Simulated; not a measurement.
A made-up structure of CHClSi2, closed shell:

Cl1  (-1.947, -1.254, 0.566)
Si2  (0.802, 0.178, 0.104)
Si3  (0.480, 1.406, -1.230)
C4  (-0.871, -0.088, -0.218)
H5  (1.980, -0.138, 0.831)
(Å)

It is relaxed with PBE-D4/def2-SVP and then PBE0-D4/def2-TZVP. Atoms count as bonded within 1.22 times the sum of their covalent radii (H–H: 0.88 Å). The end point is not checked to be a true minimum.

(1) Does its bonding change? (A judgement: the text doesn't fix the answer.)

## Answers

(1) Computed: No: no bond forms or breaks.

Where it ends: The first stage lowers the energy by 3.69 eV in 9 steps. It ends as CHClSi₂ ([Cl][C]1[Si][SiH]1):
```
5
angstrom
Cl -1.9242 -0.9728 0.2992
Si 1.1267 0.2602 0.1334
Si -0.2305 1.2812 -1.3564
C -0.5620 -0.0578 -0.1379
H 2.0345 -0.4060 1.1132
```

Labels in which every atom is bracketed show which atoms are joined, not bond orders.

For scale, one of the runs: PBE0-D4/def2-TZVP relaxation, 148 basis functions, launched by `dft run in.yaml --threads 2 --pin off --events-out ev --progress --plain --max-ram 4352MiB`. The run took about 23 s on 2 CPU threads of an Arm Neoverse V1 (shared host).
